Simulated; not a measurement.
One start relaxed at several levels (unnamed code in def2-TZVP with def2 ECPs; no orbitals frozen; the program runs unrestricted): ReH5, multiplicity 3.

```xyz
6

Re     0.0193     0.0353    -0.0861
H      0.0063    -0.0059     1.7625
H      1.7844     0.0071    -0.4122
H      0.0128     1.7518    -0.4272
H     -1.7896    -0.0358    -0.3823
H     -0.0332    -1.7525    -0.4547
```
Charge 0, spin multiplicity 3.

MP2 started from a stationary point reached with r2SCANh/def2-TZVP with def2 ECPs; CCSD(T) started from a stationary point reached with r2SCANh/def2-TZVP with def2 ECPs. Bonds are judged by distance (1.2 times the sum of covalent radii, 1.32 for bridging hydrogen, 1.5 where pieces are held stiffly; atoms across a flat four-ring of two O, N, S or halogen bridges, and doubly bridged s-block atoms, are not joined).

The multiplicity alone is fixed; the levels may sit in different spatial states.

```
level      first stationary point  lowering from it (kcal/mol)                                                   final structure  point group  Re–H bonds (Å)  lowest mode (cm⁻¹)  rough cost (core-s, shared machine)
---------  ----------------------  ---------------------------  ----------------------------------------------------------------  -----------  --------------  ------------------  -----------------------------------
r2SCANh                   minimum                          0.0  same bonds, five-coordinate with largest angles of 129° and 129°          C4v  1.628 to 1.765                 281                                  100
CAM-B3LYP                 minimum                          0.0  same bonds, five-coordinate with largest angles of 128° and 128°          C4v  1.631 to 1.769                 284                                   70
MP2                       minimum                          0.0  same bonds, five-coordinate with largest angles of 130° and 130°          C4v  1.616 to 1.751                 288        60 (from a pre-relaxed start)
CCSD(T)                   minimum                          0.0  same bonds, five-coordinate with largest angles of 129° and 129°          C4v  1.636 to 1.766                 321      1000 (from a pre-relaxed start)
```

Spin–orbit coupling is left out, which matters for heavy atoms.
r2SCANh: No other multiplicity that converged ends lower.
r2SCANh: At the end point <S²> = 2.02.
CAM-B3LYP: At this level the state lies 2.85 kcal/mol above the end found at multiplicity 1.
CAM-B3LYP: At the end point <S²> = 2.01.
MP2: At this level the state lies 5.92 kcal/mol above the end found at multiplicity 1.
MP2: At the end point <S²> of the reference = 2.09.
CCSD(T): At this level the state lies 1.68 kcal/mol above the end found at multiplicity 1.
CCSD(T): <S²> of the reference determinant is 2.11 against 2.00 for a pure state.
CCSD(T): Frozen orbitals beyond the core potentials: 0.
